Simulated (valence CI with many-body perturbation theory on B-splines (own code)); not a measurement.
## Forbidden lines of Rn53+

Calculated by valence CI with perturbative core correlation (CI+MBPT): five valence electrons over a frozen Dirac-Fock core [Ar] 3d10, a basis of 11 s, 11 p, 10 d, 8 f, 5 g, 2 h functions for each j, with the one-electron correlation potential Σ1 (screened to all orders), the two-electron term Σ2, the three-electron term Σ3, Breit, model QED; selected single and double excitations, second order for the rest, scaled by the run's own slope (own B-spline code, finite nucleus).

The last digits are not significant, and no measured levels were compared; by estimate large intervals hold to a few tenths of a per cent, small ones and those within an open d or f shell to about a per cent. Among the levels kept, up to 2100 cm⁻¹ of a level comes from second order outside the variational space, and about a tenth of that is noise between levels of different J, which matters for small intervals.

Lines 1 to 20 of 20 in falling wavelength, among levels below 861.17 eV, chosen from the decays that carry over 1 % of a level's rate. Wavelengths and rates use the calculated energies. Electric multipoles are in the length gauge with retardation, E1 and E2 with the static RPA response of the core. M1 uses the relativistic operator with retardation. Weak lines are less certain than strong ones. Lines between different terms over intervals too small for the method are left out, as are lines whose strength nearly cancels.

Levels are named by their leading jj configuration (3d3/2^4 stands for four electrons in 3d with j = 3/2), which in mixed levels can hold well under half, so a name can repeat and another be missing. Letters in brackets count levels of one name in rising energy.

| λ vac (Å) | Upper | Lower | Type | A (s⁻¹) | Branch % |
| --- | --- | --- | --- | --- | --- |
| 273.6 | (4s^2 4p1/2 4p3/2 4d5/2) J=9/2 | (4s^2 4p1/2 4p3/2 4d3/2) J=7/2 | M1 | 5.47e+05 | 16.6 |
| 64.31 | (4s^2 4p3/2^2 4d5/2) J=9/2 | (4s^2 4p1/2 4p3/2 4d5/2) J=7/2 [b] | M1 | 2.37e+07 | 15.7 |
| 63.09 | (4s^2 4p1/2 4p3/2 4d5/2) J=7/2 [a] | (4s^2 4p1/2^2 4d5/2) J=5/2 | M1 | 4.76e+07 | 3.2 |
| 60.73 | (4s^2 4p1/2 4p3/2 4d5/2) J=9/2 | (4s^2 4p1/2^2 4d5/2) J=5/2 | E2 | 2.71e+06 | 82.3 |
| 60.16 | (4s^2 4p3/2^2 4d5/2) J=5/2 [a] | (4s^2 4p1/2 4p3/2 4d5/2) J=3/2 [b] | M1 | 3.11e+07 | 1.4 |
| 60.04 | (4s^2 4p1/2 4p3/2^2) J=3/2 | (4s^2 4p1/2^2 4p3/2) J=3/2 | M1 | 8.33e+07 | 98.1 |
| 60.04 | (4s^2 4p1/2 4p3/2^2) J=3/2 | (4s^2 4p1/2^2 4p3/2) J=3/2 | E2 | 1.58e+06 | 1.9 |
| 59.69 | (4s^2 4p3/2^3) J=3/2 | (4s^2 4p1/2 4p3/2^2) J=1/2 | M1 | 2.09e+07 | 8.3 |
| 59.09 | (4s^2 4p3/2^2 4d5/2) J=9/2 | (4s^2 4p1/2 4p3/2 4d5/2) J=9/2 | M1 | 3.56e+07 | 23.5 |
| 59.09 | (4s^2 4p3/2^2 4d5/2) J=9/2 | (4s^2 4p1/2 4p3/2 4d5/2) J=9/2 | E2 | 3.21e+06 | 2.1 |
| 58.16 | (4s^2 4p1/2 4p3/2^2) J=5/2 | (4s^2 4p1/2^2 4p3/2) J=3/2 | M1 | 1.43e+07 | 69.5 |
| 58.16 | (4s^2 4p1/2 4p3/2^2) J=5/2 | (4s^2 4p1/2^2 4p3/2) J=3/2 | E2 | 6.05e+06 | 29.5 |
| 57.32 | (4s^2 4p3/2^3) J=3/2 | (4s^2 4p1/2 4p3/2^2) J=5/2 | M1 | 2.32e+07 | 9.3 |
| 57.32 | (4s^2 4p3/2^3) J=3/2 | (4s^2 4p1/2 4p3/2^2) J=5/2 | E2 | 1.03e+07 | 4.1 |
| 57.02 | (4s^2 4p3/2^2 4d5/2) J=9/2 | (4s^2 4p1/2 4p3/2 4d5/2) J=7/2 [a] | M1 | 2.82e+07 | 18.6 |
| 57.02 | (4s^2 4p3/2^2 4d5/2) J=9/2 | (4s^2 4p1/2 4p3/2 4d5/2) J=7/2 [a] | E2 | 2.85e+06 | 1.9 |
| 55.91 | (4s^2 4p1/2 4p3/2^2) J=1/2 | (4s^2 4p1/2^2 4p3/2) J=3/2 | M1 | 4.77e+07 | 90.2 |
| 55.91 | (4s^2 4p1/2 4p3/2^2) J=1/2 | (4s^2 4p1/2^2 4p3/2) J=3/2 | E2 | 5.17e+06 | 9.8 |
| 55.60 | (4s^2 4p3/2^3) J=3/2 | (4s^2 4p1/2 4p3/2^2) J=3/2 | M1 | 9.55e+07 | 38.1 |
| 52.99 | (4s^2 4p3/2^2 4d5/2) J=5/2 [a] | (4s^2 4p1/2 4p3/2 4d5/2) J=7/2 [a] | M1 | 5.26e+07 | 2.4 |

Time and hardware: the calculation behind this took 7.1 min (wall time) on one thread of Intel Xeon Platinum 8259CL (Skylake/Cascade Lake). The host was shared, so the time is rough.
